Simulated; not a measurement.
Question: Name a neutral molecule of C, F, N and H with HOMO energy (PBE0/def2-TZVPP) between -7.80 and -7.50 eV and ideal-gas entropy at 298 K and 1 bar (rigid rotor, harmonic PBE0-D4/def2-TZVP) between 291 and 307 J/(mol·K) (PBE0-D4/def2-TZVP geometry).

Answer: `Fc1cccnc1` (-7.62 eV, 305 J/(mol·K)). Other molecules can fit too; these were computed, each in one conformer that needn't be the lowest.

Wall times of runs on this molecule (11 atoms): PBE0-D4/def2-TZVPP single point, 2.8 s; PBE0-D4/def2-TZVP vibrational analysis, 2.9 min. They ran on 4 threads of AMD EPYC 7B13. The hosts were shared, and the program was a development build.
